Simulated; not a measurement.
The numbers below are computed, except where a source is named.
Correlation energies from several functionals, in hartree. Species: At2+ [Hg] 6p3; S+ [Ne] 3s2 3p3. Code: a radial shooting solver on a logarithmic mesh with Libxc functionals. Model: non-relativistic Kohn-Sham, PBE, spin-polarised, spherical densities, point nucleus. Every spin shell is full or empty, so the densities are truly spherical. Functionals are evaluated on that one density, not self-consistently.

[
 {"functional": "PW92", "At2+": "-8.7635", "S+": "-1.1567"},
 {"functional": "VWN5", "At2+": "-8.7993", "S+": "-1.1627"},
 {"functional": "PZ", "At2+": "-8.7700", "S+": "-1.1512"},
 {"functional": "Wigner", "At2+": "-4.4384", "S+": "-0.69807"},
 {"functional": "LYP", "At2+": "-4.5296", "S+": "-0.58857"},
 {"functional": "OP (B88)", "At2+": "-4.4407", "S+": "-0.56329"},
 {"functional": "SCAN", "At2+": "-5.1921", "S+": "-0.53955"},
 {"functional": "Tao-Mo", "At2+": "-5.0513", "S+": "-0.49507"}
]

Timing: of two timed runs behind this, the shorter needed 0.14 s of wall time and the longer 0.33 s, on one thread (processor not recorded).
